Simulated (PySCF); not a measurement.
Members of one series of related molecules.

All values: PBE0/def2-SVPD (PySCF) at PBE0-D3(BJ)/def2-SVP geometries, gas phase, one conformer each. Core orbitals are frozen in the response; Δα² is half the sum of the squared differences of the principal polarisabilities. The calculation is non-relativistic, for germanium too.

Question: Rank by vertical ionisation energy (ΔSCF), highest first.
A. `C[C](=S)[GeH]1[CH2]CCC[CH2]1`
B. `[CH](Cl)(Cl)[GeH]1[CH2]CCC[CH2]1`
C. `O[B]([GeH]1[CH2]CCC[CH2]1)O`
D. `O=C[NH][GeH]1[CH2]CCC[CH2]1`

Answer: B (9.36 eV), D (9.13 eV), C (8.93 eV), A (7.88 eV).

Question: Rank by mean static polarisability, lowest first.
A. `[GeH3][O][GeH]1[CH2]CCC[CH2]1`
B. `O[B](O)[GeH]1[CH2]CCC[CH2]1`
C. `C[C](=S)[GeH]1[CH2]CCC[CH2]1`
D. `Cl[B](Cl)[GeH]1[CH2]CCC[CH2]1`
E. `[CH]([GeH]1[CH2]CCC[CH2]1)(Cl)Cl`
F. `O=C[NH][GeH]1[CH2]CCC[CH2]1`

Answer: F (16.01 Å³), B (16.43 Å³), A (17.51 Å³), E (18.66 Å³), D (19.12 Å³), C (19.67 Å³).

Question: Rank by HOMO energy, highest first.
A. `[GeH3][O][GeH]1[CH2]CCC[CH2]1`
B. `O=C[NH][GeH]1[CH2]CCC[CH2]1`
C. `C[C](=S)[GeH]1[CH2]CCC[CH2]1`
D. `Cl[CH]([GeH]1[CH2]CCC[CH2]1)Cl`

Answer: C (-6.08 eV), A (-7.25 eV), B (-7.44 eV), D (-7.75 eV).

All values together:

```json
{"SMILES": "O[B](O)[GeH]1[CH2]CCC[CH2]1", "formula": "C5H13BGeO2", "μ (D)": "2.94", "HOMO (eV)": "-7.19", "LUMO (eV)": "-0.39", "α (Å³)": "16.43", "Δα (Å³)": "3.00", "electrons": "96", "α per electron (Å³)": "0.171", "ΔSCF removal energy (eV)": "8.93"}
{"SMILES": "Cl[CH](Cl)[GeH]1[CH2]CCC[CH2]1", "formula": "C6H12Cl2Ge", "μ (D)": "2.30", "HOMO (eV)": "-7.75", "LUMO (eV)": "-0.33", "α (Å³)": "18.66", "Δα (Å³)": "4.20", "electrons": "114", "α per electron (Å³)": "0.164", "ΔSCF removal energy (eV)": "9.36"}
{"SMILES": "C[C](=S)[GeH]1[CH2]CCC[CH2]1", "formula": "C7H14GeS", "μ (D)": "1.98", "HOMO (eV)": "-6.08", "LUMO (eV)": "-2.22", "α (Å³)": "19.67", "Δα (Å³)": "4.46", "electrons": "104", "α per electron (Å³)": "0.189", "ΔSCF removal energy (eV)": "7.88"}
{"SMILES": "Cl[B](Cl)[GeH]1[CH2]CCC[CH2]1", "formula": "C5H11BCl2Ge", "μ (D)": "1.50", "HOMO (eV)": "-7.67", "LUMO (eV)": "-2.00", "α (Å³)": "19.12", "Δα (Å³)": "5.17", "electrons": "112", "α per electron (Å³)": "0.171", "ΔSCF removal energy (eV)": "–"}
{"SMILES": "[Cl][GeH]1[CH2]CCC[CH2]1", "formula": "C5H11ClGe", "μ (D)": "2.88", "HOMO (eV)": "-7.70", "LUMO (eV)": "0.20", "α (Å³)": "14.74", "Δα (Å³)": "1.96", "electrons": "90", "α per electron (Å³)": "0.164", "ΔSCF removal energy (eV)": "9.44"}
{"SMILES": "O=C[NH][GeH]1[CH2]CCC[CH2]1", "formula": "C6H13GeNO", "μ (D)": "3.96", "HOMO (eV)": "-7.44", "LUMO (eV)": "0.34", "α (Å³)": "16.01", "Δα (Å³)": "3.03", "electrons": "96", "α per electron (Å³)": "0.167", "ΔSCF removal energy (eV)": "9.13"}
{"SMILES": "[GeH3][O][GeH]1[CH2]CCC[CH2]1", "formula": "C5H14Ge2O", "μ (D)": "1.75", "HOMO (eV)": "-7.25", "LUMO (eV)": "0.05", "α (Å³)": "17.51", "Δα (Å³)": "1.72", "electrons": "116", "α per electron (Å³)": "0.151", "ΔSCF removal energy (eV)": "8.89"}
```

Conformers: `[OH:1][B:2]([OH:3])[GeH:4]1[CH2:5][CH2:6][CH2:7][CH2:8][CH2:9]1` with H–O1–B2–O3 0°, O1–B2–O3–H 0°, O1–B2–Ge4–C5 -50°, B2–Ge4–C5–C6 71°, Ge4–C5–C6–C7 57°, C5–C6–C7–C8 -66°, C6–C7–C8–C9 66°; `[Cl:1][CH:2]([Cl:3])[GeH:4]1[CH2:5][CH2:6][CH2:7][CH2:8][CH2:9]1` with Cl1–C2–Ge4–C5 62°, C2–Ge4–C5–C6 -158°, Ge4–C5–C6–C7 53°, C5–C6–C7–C8 -67°, C6–C7–C8–C9 68°; `[CH3:1][C:2](=[S:3])[GeH:4]1[CH2:5][CH2:6][CH2:7][CH2:8][CH2:9]1` with C1–C2–Ge4–C5 -126°, C2–Ge4–C5–C6 -80°, Ge4–C5–C6–C7 -52°, C5–C6–C7–C8 68°, C6–C7–C8–C9 -68°; `[Cl:1][B:2]([Cl:3])[GeH:4]1[CH2:5][CH2:6][CH2:7][CH2:8][CH2:9]1` with Cl1–B2–Ge4–C5 -58°, B2–Ge4–C5–C6 77°, Ge4–C5–C6–C7 55°, C5–C6–C7–C8 -67°, C6–C7–C8–C9 67°; `[Cl:1][GeH:2]1[CH2:3][CH2:4][CH2:5][CH2:6][CH2:7]1` with Cl1–Ge2–C3–C4 -72°, Ge2–C3–C4–C5 -54°, C3–C4–C5–C6 68°, C4–C5–C6–C7 -68°; `[O:1]=[CH:2][NH:3][GeH:4]1[CH2:5][CH2:6][CH2:7][CH2:8][CH2:9]1` with O1–C2–N3–Ge4 0°, C2–N3–Ge4–C5 -63°, N3–Ge4–C5–C6 -70°, Ge4–C5–C6–C7 -55°, C5–C6–C7–C8 68°, C6–C7–C8–C9 -67°; `[GeH3:1][O:2][GeH:3]1[CH2:4][CH2:5][CH2:6][CH2:7][CH2:8]1` with Ge1–O2–Ge3–C4 53°, O2–Ge3–C4–C5 -81°, Ge3–C4–C5–C6 -53°, C4–C5–C6–C7 68°, C5–C6–C7–C8 -68°.

A dash marks a removal energy that wasn't run or isn't settled.

Q: By how much does the ΔSCF value exceed −ε(HOMO) over the species that have both?

A: By 1.61 to 1.80 eV, 1.70 eV on average, over 6 species.

Cost: 7 timed runs behind this (TDDFT PBE0/def2-SVPD; inputs of 18 to 23 atoms) needed 3.8 to 15 min of wall time each (median 8.9 min), on one thread of various Arm Neoverse processors. The hosts were shared, so the times are rough.
